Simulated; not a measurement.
Charge is removed step by step from the 5s down level of the lawrencium ion Lr40+, starting from [Kr] 4d10 4f14 5s(up 1, down 1) 5p1. Method: non-relativistic Kohn-Sham, BLYP, spin-polarised, spherical densities, point nucleus; open shells are filled with parallel spins first (spin-orbit coupling, left out, can overturn this in heavy ions); relativity is left out, which matters for an element this heavy; computed with a radial shooting solver on a logarithmic mesh with Libxc functionals.

removed (e) = 0: E - E(0) (eV) 0.000; eigenvalue (eV) -1501.6; E minus straight line (eV) 0.000
removed (e) = 0.1: E - E(0) (eV) 150.35; eigenvalue (eV) -1505.4; E minus straight line (eV) -1.738
removed (e) = 0.2: E - E(0) (eV) 301.09; eigenvalue (eV) -1509.3; E minus straight line (eV) -3.094
removed (e) = 0.3: E - E(0) (eV) 452.20; eigenvalue (eV) -1513.1; E minus straight line (eV) -4.067
removed (e) = 0.4: E - E(0) (eV) 603.70; eigenvalue (eV) -1516.9; E minus straight line (eV) -4.657
removed (e) = 0.5: E - E(0) (eV) 755.59; eigenvalue (eV) -1520.8; E minus straight line (eV) -4.863
removed (e) = 0.6: E - E(0) (eV) 907.86; eigenvalue (eV) -1524.7; E minus straight line (eV) -4.682
removed (e) = 0.7: E - E(0) (eV) 1060.5; eigenvalue (eV) -1528.6; E minus straight line (eV) -4.111
removed (e) = 0.8: E - E(0) (eV) 1213.6; eigenvalue (eV) -1532.6; E minus straight line (eV) -3.145
removed (e) = 0.9: E - E(0) (eV) 1367.0; eigenvalue (eV) -1536.6; E minus straight line (eV) -1.778
removed (e) = 1: E - E(0) (eV) 1520.9; eigenvalue (eV) -1540.8; E minus straight line (eV) 0.000

Removing the whole electron costs 1520.9 eV by Delta-SCF, against 1501.6 eV from minus the eigenvalue at the starting occupation. Slater's transition state (half an electron removed) gives 1520.8 eV. Integrating minus the eigenvalue over the occupation (Janak's theorem) gives 1520.9 eV. The mean slope of the eigenvalue, de/dn, is 39.1 eV per electron.

Timing: 11 timed runs behind this took 0.16 to 0.17 s of wall time each (median 0.16 s), on one thread (processor not recorded).
